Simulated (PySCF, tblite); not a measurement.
C5H5BrF2O.
Geometry (GFN2-xTB, Å), atoms numbered from 1 in this order:
```
atom  x, y, z in Å
F1    -0.9374    1.9524   -1.0203
C2    -1.1906    0.6453   -0.7139
O3    -1.9970    0.5143    0.4194
C4    -0.9520   -0.0959    1.1944
C5    -0.0342   -0.0408   -0.0111
C6     0.9277   -1.0484   -0.5483
F7     0.8971   -1.3099   -1.8787
C8     1.4201    0.2954   -0.1064
Br9    2.4374    0.3919    1.5098
H10   -1.6032    0.1865   -1.6211
H11   -0.6455    0.5276    2.0393
H12   -1.2348   -1.0922    1.5410
H13    1.1657   -1.9411    0.0189
H14    1.7461    1.0142   -0.8454
```

Jobs on this species (14 atoms, 96 electrons) with PySCF (density fitting) and tblite. Hardware of each: Arm Neoverse N1, one thread, on a shared host. Times come from a shared host and carry two figures at best.

Question: Rank these jobs by wall time, shortest first.
A. B3LYP/def2-SVPD; 8 singlets by full TDDFT, 3 Tamm–Dancoff triplets, polarisability; 250 basis functions
C. PBE0/pcSseg-1; shieldings, ring-centre shieldings, charges and field gradients, density and orbital grids written; 202 basis functions

Answer: C (82 s), A (2.2 min).

All jobs:

| level and settings | work | basis functions | SCF cycles | wall time |
| --- | --- | --- | --- | --- |
| GFN2-xTB | Hessian by finite differences | – | – | – |
| PBE0/pcSseg-1 | shieldings, ring-centre shieldings, charges and field gradients, density and orbital grids written | 202 | 12 | 82 s |
| B3LYP/def2-SVPD | 8 singlets by full TDDFT, 3 Tamm–Dancoff triplets, polarisability | 250 | 12 | 2.2 min |
